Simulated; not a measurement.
A set of 12 reactions (substitution), with CCSD(T)/CBS values in kJ/mol:

| reaction | ΔE |
| --- | --- |
| `C[CH2][In]([NH2])[NH2]` + `C[NH][Hf]([F])([F])[F]` → `CC[N](C)[Hf]([F])([F])[F]` + `[NH2][InH][NH2]` | 31.7 |
| `N=CC(F)[SiH3]` + HCl → `N=CC([SiH3])Cl` + H–F | -41.5 |
| `CC(C)(C)C[Si](Cl)(Cl)Cl` + `O[Si]O` → `CC(C)(C)O[Si]O` + `C[Si](Cl)(Cl)Cl` | 18.5 |
| `CC(C)CC(C)O` + `[O]=[V]([OH])([OH])[F]` → `C[O][V](=[O])([OH])[F]` + `CCCC(C)O` | 45.7 |
| `CS[SiH2]CF` + `N#CO` → `N#COCF` + `CS[SiH3]` | 38.5 |
| `CNC[SiH3]` + `BCO` → `BCOC` + `NC[SiH3]` | 14.9 |
| `CNC[SiH3]` + `C#CO` → `C#COC[SiH3]` + CH₃NH₂ | 22.9 |
| `C=C(O)C(=N)F` + `OC=S` → `C=C(O)OC=S` + `N=CF` | 42.5 |
| `C[CH](F)[GeH3]` + `C=C(N)[SiH3]` → `C=C([SiH3])NC` + `F[CH2][GeH3]` | 47.5 |
| `C[CH2][GeH2][NH2]` + `BNC` → `BN(C)CC` + `[NH2][GeH3]` | 46.8 |
| `F[SiH2]/C=C/[SiH3]` + HCl → `[SiH3]/C=C/Cl` + `F[SiH3]` | 56.2 |
| `C[CH](F)[GeH3]` + `C=N` → `C=N[CH](F)[GeH3]` + CH₄ | 1.3 |

Program: an electronic-structure code. Geometries: PBE0-D4/def2-TZVP. ΔE: electronic, gas phase. CCSD(T)/CBS adds triple-zeta CCSD(T) − MP2 to the extrapolated MP2 energy (def2 sets, frozen cores). This one scheme is used for every species. Double bonds are as drawn, so ΔE can hold a change between cis and trans. Functionals use def2-TZVPP. B3LYP here is the variant with VWN-RPA as its local correlation; programs differ in this. def2 core potentials past Kr. For Ge, Hf, In, V outer-core shells are correlated without core-valence functions, which leaves a few kJ/mol of doubt a bond. Scalar relativity is left out up to krypton. Each species was taken in one conformer, which may not be the lowest. Close contacts that the SMILES don't draw, and that count in the energies: O···B 1.68 Å in `BCO`.

(1) Give the mean, mean absolute and largest difference (level minus CCSD(T)/CBS, kJ/mol) for: r2SCAN-D4, PBE0-D4, ωB97X-V, B2PLYP, PBE0, B3LYP, HF/def2-TZVPP, MP2/def2-TZVPP, CCSD(T)/def2-TZVPP, HF/def2-QZVPP, MP2/def2-QZVPP, SCS-MP2/def2-QZVPP, HF/CBS(def2), CCSD/CBS(def2). (Estimate.)

The largest T1 diagnostic in the set is 0.032, for `[O]=[V]([OH])([OH])[F]` (customary mark 0.02).

CCSD(T)/CBS is a level of theory with its own doubt, and the functionals carry their triple-zeta basis error, so these figures describe this set and don't rank the functionals.

Results:

(1) Computed: 
```tsv
level	mean	mean absolute	largest
r2SCAN-D4	-2.8	5.4	13.9
PBE0-D4	-1.9	3.8	-7.7
ωB97X-V	-2.9	5.5	15.9
B2PLYP	-3.8	5.8	11.9
PBE0	-2.4	4.8	11.7
B3LYP	-5.3	8.9	21.4
HF/def2-TZVPP	-8.3	13.2	-38.0
MP2/def2-TZVPP	-0.2	3.5	7.9
CCSD(T)/def2-TZVPP	-1.2	2.5	-6.9
HF/def2-QZVPP	-8.7	13.4	-38.9
MP2/def2-QZVPP	0.4	3.3	-11.1
SCS-MP2/def2-QZVPP	-1.7	1.7	-4.7
HF/CBS(def2)	-8.8	13.5	-39.0
CCSD/CBS(def2)	0.1	1.8	-5.9
```

Wall times of runs on species here (2 to 21 atoms): PBE0-D4/def2-TZVPP single point (45 runs), 0.15 to 13 s each on 2 to 4 threads, plus one NVIDIA H100 GPU for 6 of the runs; wB97X-V/def2-TZVPP single point (45 runs), 0.4 to 20 s each on 2 to 4 threads, plus one NVIDIA H100 GPU for 6 of the runs; CCSD(T)/def2-QZVPP single point (11 runs), 0.75 s to 5.7 min each on 2 to 4 threads, plus one NVIDIA H100 GPU for 2 of the runs; PBE0-D4/def2-TZVP vibrational analysis (37 runs), 1.2 s to 17 min each on 2 to 4 threads, plus one NVIDIA H100 GPU for 2 of the runs. They ran on various AMD EPYC, Arm Neoverse and Intel Xeon processors (where recorded). Some hosts and some GPUs were shared, so the times are rough. The program was a development build.
